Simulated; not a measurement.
Ionisation of the astatine ion At+, [Hg] 6p4, to [Hg] 6p3 as the strength of local exchange is varied. Calculated with a radial shooting solver on a logarithmic mesh with Libxc functionals: scalar-relativistic Kohn-Sham, Slater X-alpha exchange (alpha = 2/3 is LDA exchange), no correlation, spin-unpolarised, spherical densities, finite nucleus; Fermi nuclear charge, rms radius 5.5391 fm.

alpha  E(At+) (hartree)  exchange (hartree)  IE (eV)  -e of the level emptied (eV)  <r> of it (bohr)
0.667       -22838.8970           -390.0776   17.699                   13.471 (6p)             2.496
0.714       -22866.5826           -418.0752   18.234                   13.972 (6p)             2.471
0.719       -22869.5299           -421.0576   18.292                   14.026 (6p)             2.469
0.803       -22919.1014           -471.2759   19.269                   14.944 (6p)             2.427
1.016       -23045.2858           -599.5752   21.854                   17.391 (6p)             2.329
1.023       -23049.4445           -603.8150   21.942                   17.474 (6p)             2.326

NIST Atomic Spectra Database: 17.88 eV (semi-empirical). The Delta-SCF value meets it near alpha = 0.68. Spin polarisation and multiplet splitting are left out, so open shells lie too high by an amount that depends on their filling. Spin-orbit splitting is averaged out at the scalar-relativistic level.

Beside tabulated values, note that spin-unpolarised runs miss the spin-polarisation part of the exchange energy of open shells, and scalar-relativistic runs lack spin-orbit coupling.

Time and hardware: 12 timed runs behind this needed 0.21 to 0.23 s of wall time each (median 0.22 s), on one thread (processor not recorded).
